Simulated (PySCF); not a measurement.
From one molecule to another.

First species: 4-chlorotoluene, C₇H₇Cl.
Structure used (GFN2-xTB), in Å, numbered top down from 1:
```
atom  x, y, z in Å
C1    -2.2462   -0.2146   -0.0556
C2    -0.7562   -0.0692   -0.0068
C3     0.0610   -1.1855    0.1234
C4     1.4384   -1.0646    0.1518
C5     2.0102    0.1923    0.0456
Cl6    3.7336    0.3556    0.0831
C7     1.2173    1.3198   -0.0887
C8    -0.1586    1.1807   -0.1137
H9    -2.5693   -1.0818    0.5147
H10   -2.5736   -0.3492   -1.0868
H11   -2.7363    0.6718    0.3391
H12   -0.3858   -2.1657    0.2042
H13    2.0650   -1.9367    0.2563
H14    1.6728    2.2944   -0.1714
H15   -0.7769    2.0606   -0.2172
```

Second species: 2-oxetanone, C₃H₄O₂.
SMILES: `O=C1CCO1`

Levels: PBE0/def2-SVPD for dipole moment, HOMO energy, LUMO energy, HOMO–LUMO gap, static isotropic polarisability and electronic spatial extent ⟨r²⟩ about the centre of nuclear charge; TDDFT PBE0/def2-SVPD for lowest singlet excitation; TDA PBE0/def2-SVPD for lowest triplet excitation (Tamm–Dancoff); GFN2-xTB for rotational constant A and rotational constant C. Geometries: GFN2-xTB. All species are isolated and taken at one optimised geometry, non-relativistic unless stated; the electronic structure was computed with PySCF and density fitting.

| property | column X | column Y |
| --- | --- | --- |
| dipole moment | 2.29 D | 4.30 D |
| HOMO energy | -6.93 eV | -8.34 eV |
| LUMO energy | -0.56 eV | 0.00 eV |
| HOMO–LUMO gap | 6.37 eV | 8.34 eV |
| lowest singlet excitation | 5.19 eV | 6.02 eV |
| lowest triplet excitation (Tamm–Dancoff) | 3.97 eV | 5.47 eV |
| static isotropic polarisability | 94.5 au | 40.3 au |
| electronic spatial extent ⟨r²⟩ about the centre of nuclear charge | 1311 bohr² | 334 bohr² |
| rotational constant A | 5.586 GHz | 12.634 GHz |
| rotational constant C | 0.837 GHz | 3.922 GHz |

Question: Which column belongs to which species?

Answer: Column X is the first species and column Y the second. The first has 15 atoms and 66 electrons, the second 9 and 38.

Question: How does each property change from the first species to the second?

Answer: dipole moment +2.01 D; HOMO energy -1.41 eV; LUMO energy +0.56 eV; HOMO–LUMO gap +1.97 eV; lowest singlet excitation +0.83 eV; lowest triplet excitation (Tamm–Dancoff) +1.50 eV; static isotropic polarisability -54.2 au; electronic spatial extent ⟨r²⟩ about the centre of nuclear charge -977 bohr²; rotational constant A +7.048 GHz; rotational constant C +3.085 GHz.

On the first: The principal polarisabilities are 58.5, 93.2 and 131.8 au; their mean is the isotropic value. The dipole equals about 7.6 × 10⁻³⁰ C·m (1 D = 3.33564 × 10⁻³⁰ C·m).

On the second: No computed singlet falls in the visible range (750 to 380 nm, 1.65 to 3.26 eV); S1 lies 2.76 eV above its blue end. The vertical singlet–triplet gap S1 − T1 is 0.55 eV (TDDFT singlet less Tamm–Dancoff triplet; S1: HOMO→LUMO, weight 0.98; T1: HOMO→LUMO, weight 0.97).

Of two timed runs behind this (TDDFT PBE0/def2-SVPD; inputs of 9 to 15 atoms), the shorter took 9.2 s of wall time and the longer 1.8 min, on one thread (processor not recorded).
